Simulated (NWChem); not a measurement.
```csv
,SMILES,formula,geometry optimised at
A,FC(F)(F)C(F)(F)F,C2F6,PBE0/def2-SVP
B,[Si]=S,"SiS, singlet",PBE0/def2-SVP
C,CCI,C2H5I,PBE-D3(BJ)/def2-SVP
D,[O]=[Ca],CaO,PBE-D3(BJ)/def2-SVP
```

Rank by lowest singlet excitation energy, lowest first, as NWChem gives it at PBE/def2-SVP, TDA; def2 core potentials past Kr. Flexible species stand in one conformer each, which need not be the lowest.

D (1.47 eV), B (4.13 eV), C (4.66 eV), A (11.14 eV)
